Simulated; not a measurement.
One change: `BC(F)Br` becomes `BC(F)BC`.

PBE0-D4/def2-TZVP geometries, multiplicity 1. Each molecule was computed in one conformer, which needn't be the lowest.

Scalar relativity is left out up to krypton.

| property | `BC(F)Br` |
| --- | --- |
| LUMO energy (PBE0/def2-TZVPP) / eV | -1.38 |
| size of the dipole moment (B3LYP/def2-TZVPP) / D | 1.28 |
| HOMO–LUMO gap (ωB97M-V/def2-TZVPP) / eV | 11.58 |
| LUMO energy (B3LYP/def2-TZVPP) / eV | -1.66 |
| LUMO energy (ωB97M-V/def2-TZVPP) / eV | 0.63 |
| size of the dipole moment (PBE/def2-TZVPP) / D | 1.26 |

Problem. What does the change do to each property? (An estimate is asked.)

Solution. Computed: 
| property | `BC(F)BC` | shift |
| --- | --- | --- |
| LUMO energy (PBE0/def2-TZVPP) / eV | -1.78 | -0.40 |
| size of the dipole moment (B3LYP/def2-TZVPP) / D | 2.23 | 0.95 |
| HOMO–LUMO gap (ωB97M-V/def2-TZVPP) / eV | 11.00 | -0.58 |
| LUMO energy (B3LYP/def2-TZVPP) / eV | -2.02 | -0.36 |
| LUMO energy (ωB97M-V/def2-TZVPP) / eV | 0.14 | -0.49 |
| size of the dipole moment (PBE/def2-TZVPP) / D | 2.14 | 0.88 |

With PBE0 the HOMO rises by 0.17 eV and the LUMO falls by 0.40 eV, so the gap narrows by about 0.57 eV. PBE moves the HOMO by 0.35 eV and ωB97M-V by 0.09 eV. Dipoles are sizes alone; their direction can turn.

B3LYP here is the variant with VWN-RPA as its local correlation; programs differ in this.

Positive LUMOs are unbound, so they and the gaps depend on the basis.

Wall times of runs on species here (7 to 12 atoms): PBE0-D4/def2-TZVPP single point (2 runs), 2.9 to 3.5 s each on 2 to 4 threads; B97M-V/def2-TZVPP single point, 11 s on 2 threads; PBE0-D4/def2-TZVP relaxation (2 runs), 34 to 39 s each on 2 to 4 threads; PBE0-D4/def2-TZVP vibrational analysis, 2 min on 2 threads. The processor was Arm Neoverse V1. The hosts were shared, so the times are rough. The program was a development build.
